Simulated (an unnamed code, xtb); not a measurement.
**CB2ClF: 3 structures ranked**

3 gas-phase structures of CB2ClF, found in a search over its isomers (lower ones may exist). Each was relaxed with GFN2-xTB; where two conformers were screened, the lower at r2SCAN-D4/def2-SVP is listed:

A. `F[B+][B-]#CCl`, a singlet
B. `FB1B=C1Cl`, a singlet
C. `FB=C=BCl`, a singlet

Task: Estimate their order in r2SCAN-D4/def2-SVP energy at these geometries, lowest first.

Result: Calculated order at r2SCAN-D4/def2-SVP: C (0.0), B (55.3), A (66.6) kcal/mol.

Energies above the lowest of each column, in kcal/mol; the last columns are at PBE0-D3(BJ)/def2-SVP geometries and were run for some of them only (a dash: not run or not comparable):

| structure | GFN2-xTB | HF/STO-3G | r2SCAN-D4/def2-SVP | PBE0-D3(BJ)/def2-SVP | CCSD(T)/def2-TZVP |
| --- | --- | --- | --- | --- | --- |
| C | 0.0 | 0.0 | 0.0 | 0.0 | 0.0 |
| B | 52.5 | 56.7 | 55.3 | 54.1 | 50.5 |
| A | 49.1 | 80.3 | 66.6 | – | – |

Every level run on C puts it lowest or level with the lowest. Frequencies (PBE0-D3(BJ)/def2-SVP) were run for B, C alone.

Programs: unnamed code, xtb 6.7.1.

Wall-clock times with 5 atoms in the input: unnamed code (12 runs), 0.1 to 23 s each. They ran on one thread of Intel Xeon 6975P-C (Granite Rapids). Each time covers all that its run computed. The hosts were shared with other jobs. The unnamed code was a development build.
